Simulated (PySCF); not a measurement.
CH8AlNO2, singlet, geometry from GFN2-xTB (such geometries of metal compounds can be far from the true shape); PySCF with PBE/6-31G*, polarisability.

Here is a job for PySCF.
```python
from pyscf import gto, scf, dft
from pyscf.prop import polarizability

mol = gto.M(
    atom='''
Al   -0.04280357    0.16547953    0.24851834
C     1.94998345    0.34699119    0.36126033
H     2.46980768   -0.60425939    0.47805862
H     2.23129149    0.94693241    1.22804869
H     2.39308796    0.84608536   -0.50088822
O    -0.76333468   -0.91970555    1.28086586
H    -1.07069956   -1.41923886    2.01930799
O    -0.88983997    1.47180845   -0.33334695
H    -1.26842010    2.31856082   -0.50361436
N    -0.24621763   -1.01713591   -1.48762723
H    -1.24889172   -1.13353074   -1.58149112
H     0.18586339   -1.92698506   -1.39009669
H     0.11342716   -0.55761740   -2.31438600
''',
    basis='6-31g*',
    verbose=4,
)

mf = dft.RKS(mol)
mf.xc = 'pbe'
mf.kernel()
alpha = mf.Polarizability().polarizability()[2, 2]
print('alpha_zz =', alpha)
```

What the program printed (banner, timings and long lists left out):

```
site-packages/pyscf/prop/efg/rhf.py:45: UserWarning: Module EFG is under testing
  warnings.warn('Module EFG is under testing')
site-packages/pyscf/prop/efg/dhf.py:30: UserWarning: Module EFG is under testing
  warnings.warn('Module EFG is under testing')
site-packages/pyscf/prop/zfs/uhf.py:40: UserWarning: Module ZFS is under testing
  warnings.warn('Module ZFS is under testing')
site-packages/pyscf/prop/gtensor/uhf.py:43: UserWarning: Module g-tensor is under testing
  warnings.warn('Module g-tensor is under testing')
site-packages/pyscf/prop/gtensor/uks.py:41: UserWarning: Module g-tensor is under testing
  warnings.warn('Module g-tensor is under testing')
site-packages/pyscf/prop/hfc/uks.py:35: UserWarning: Module HFC is under testing
  warnings.warn('Module HFC is under testing')
site-packages/pyscf/prop/magnetizability/rhf.py:39: UserWarning: Module magnetizability is under testing
  warnings.warn('Module magnetizability is under testing')
site-packages/pyscf/prop/magnetizability/uhf.py:37: UserWarning: Module magnetizability is under testing
  warnings.warn('Module magnetizability is under testing')
site-packages/pyscf/prop/magnetizability/rks.py:37: UserWarning: Module magnetizability is under testing
  warnings.warn('Module magnetizability is under testing')
site-packages/pyscf/prop/magnetizability/uks.py:39: UserWarning: Module magnetizability is under testing
  warnings.warn('Module magnetizability is under testing')
site-packages/pyscf/prop/polarizability/uhf.py:34: UserWarning: Module polarizability is under testing
  warnings.warn('Module polarizability is under testing')
site-packages/pyscf/prop/polarizability/rks.py:29: UserWarning: Module polarizability is under testing
  warnings.warn('Module polarizability is under testing')
site-packages/pyscf/prop/polarizability/uks.py:29: UserWarning: Module polarizability is under testing
  warnings.warn('Module polarizability is under testing')
PySCF version 2.14.0

[INPUT] verbose = 4
[INPUT] num. atoms = 13
[INPUT] num. electrons = 50
[INPUT] charge = 0
[INPUT] spin (= nelec alpha-beta = 2S) = 0
[INPUT] symmetry False subgroup None
[INPUT] Mole.unit = angstrom
[INPUT] Symbol           X                Y                Z      unit          X                Y                Z       unit  Magmom
[INPUT]  1 Al    -0.042803570000   0.165479530000   0.248518340000 AA   -0.080887024454   0.312710990922   0.469631599532 Bohr   0.0
[INPUT]  2 C      1.949983450000   0.346991190000   0.361260330000 AA    3.684934667935   0.655718316737   0.682683083370 Bohr   0.0
[INPUT]  3 H      2.469807680000  -0.604259390000   0.478058620000 AA    4.667260095547  -1.141884755297   0.903399863288 Bohr   0.0
[INPUT]  4 H      2.231291490000   0.946932410000   1.228048690000 AA    4.216529820173   1.789442913374   2.320675691731 Bohr   0.0
[INPUT]  5 H      2.393087960000   0.846085360000  -0.500888220000 AA    4.522280836394   1.598869608404  -0.946541554821 Bohr   0.0
[INPUT]  6 O     -0.763334680000  -0.919705550000   1.280865860000 AA   -1.442493486583  -1.737991604742   2.420485677705 Bohr   0.0
[INPUT]  7 H     -1.070699560000  -1.419238860000   2.019307990000 AA   -2.023328930092  -2.681972750740   3.815939062246 Bohr   0.0
[INPUT]  8 O     -0.889839970000   1.471808450000  -0.333346950000 AA   -1.681553837991   2.781314878321  -0.629934439959 Bohr   0.0
[INPUT]  9 H     -1.268420100000   2.318560820000  -0.503614360000 AA   -2.396966599893   4.381444952947  -0.951693212798 Bohr   0.0
[INPUT] 10 N     -0.246217630000  -1.017135910000  -1.487627230000 AA   -0.465283887739  -1.922108301360  -2.811208040145 Bohr   0.0
[INPUT] 11 H     -1.248891720000  -1.133530740000  -1.581491120000 AA   -2.360063310037  -2.142062652376  -2.988585085232 Bohr   0.0
[INPUT] 12 H      0.185863390000  -1.926985060000  -1.390096690000 AA    0.351230903683  -3.641474009529  -2.626902030764 Bohr   0.0
[INPUT] 13 H      0.113427160000  -0.557617400000  -2.314386000000 AA    0.214346267487  -1.053744168292  -4.373555686528 Bohr   0.0

nuclear repulsion = 246.821616846725
number of shells = 48
number of NR pGTOs = 191
number of NR cGTOs = 90
basis = 6-31g*
ecp = {}

******** <class 'pyscf.dft.rks.RKS'> ********
method = RKS
initial guess = minao
damping factor = 0
level_shift factor = 0
DIIS = <class 'pyscf.scf.diis.CDIIS'>
diis_start_cycle = 1
diis_space = 8
diis_damp = 0
SCF conv_tol = 1e-09
SCF conv_tol_grad = None
SCF max_cycles = 50
direct_scf = True
direct_scf_tol = 1e-13
XC library pyscf.dft.libxc version 7.1.2
    S. Lehtola, C. Steigemann, M. J. T. Oliveira, and M. A. L. Marques,  SoftwareX 7, 1–5 (2018)
XC functionals = pbe
    J. P. Perdew, K. Burke, and M. Ernzerhof,  Phys. Rev. Lett. 77, 3865 (1996)
    J. P. Perdew, K. Burke, and M. Ernzerhof,  Phys. Rev. Lett. 78, 1396 (1997)
    J. P. Perdew, K. Burke, and M. Ernzerhof,  Phys. Rev. Lett. 77, 3865 (1996)
    J. P. Perdew, K. Burke, and M. Ernzerhof,  Phys. Rev. Lett. 78, 1396 (1997)
radial grids:
    Treutler-Ahlrichs [JCP 102, 346 (1995); DOI:10.1063/1.469408] (M4) radial grids

becke partition: Becke, JCP 88, 2547 (1988); DOI:10.1063/1.454033
pruning grids: <function nwchem_prune>
grids dens level: 3
symmetrized grids: False
atomic radii adjust function: <function treutler_atomic_radii_adjust>
small_rho_cutoff = 0
Set gradient conv threshold to 3.16228e-05
Initial guess from minao.
tot grids = 153832
init E= -490.314156285646
  HOMO = -0.34279013839018  LUMO = -0.0538153177283087  gap/eV = 7.86341
cycle= 1 E= -489.821162051589  delta_E= 0.493  |g|= 1.37  |ddm|= 2.99
  HOMO = 0.0340532371360669  LUMO = 0.0556880937469568  gap/eV = 0.58871
cycle= 2 E= -488.392099535493  delta_E= 1.43  |g|= 2.84  |ddm|= 4.04
  HOMO = -0.170699511776934  LUMO = 0.0139091196360162  gap/eV = 5.02346
cycle= 3 E= -490.176935496629  delta_E= -1.78  |g|= 0.329  |ddm|= 3.37
  HOMO = -0.202818319874184  LUMO = 0.00737700852324341  gap/eV = 5.71971
cycle= 4 E= -490.194538590351  delta_E= -0.0176  |g|= 0.193  |ddm|= 0.436
  HOMO = -0.183652795989187  LUMO = 0.0133622828021966  gap/eV = 5.36105
cycle= 5 E= -490.203659886815  delta_E= -0.00912  |g|= 0.0154  |ddm|= 0.165
  HOMO = -0.183329395736402  LUMO = 0.0136250396615862  gap/eV = 5.35940
cycle= 6 E= -490.203719654994  delta_E= -5.98e-05  |g|= 0.00332  |ddm|= 0.0171
  HOMO = -0.18354630029483  LUMO = 0.0135040710572096  gap/eV = 5.36201
cycle= 7 E= -490.203722428956  delta_E= -2.77e-06  |g|= 0.000857  |ddm|= 0.00515
  HOMO = -0.183555960725766  LUMO = 0.0135393562882924  gap/eV = 5.36324
cycle= 8 E= -490.203722613143  delta_E= -1.84e-07  |g|= 0.000341  |ddm|= 0.00119
  HOMO = -0.183544233567146  LUMO = 0.0135284519249903  gap/eV = 5.36262
cycle= 9 E= -490.203722637636  delta_E= -2.45e-08  |g|= 8.21e-05  |ddm|= 0.000304
  HOMO = -0.183553368492837  LUMO = 0.0135282191875841  gap/eV = 5.36286
cycle= 10 E= -490.203722639268  delta_E= -1.63e-09  |g|= 1.66e-05  |ddm|= 8.87e-05
  HOMO = -0.183553759132242  LUMO = 0.013527816950718  gap/eV = 5.36286
cycle= 11 E= -490.203722639337  delta_E= -6.89e-11  |g|= 3.21e-06  |ddm|= 1.95e-05
  HOMO = -0.18355361378016  LUMO = 0.0135279871766807  gap/eV = 5.36286
Extra cycle  E= -490.203722639335  delta_E= 2.16e-12  |g|= 6.2e-06  |ddm|= 7.48e-06
converged SCF energy = -490.203722639335
Isotropic polarizability 46.4108484864
Polarizability anisotropy 2.76901433409
alpha_zz = 44.87737292447113
```
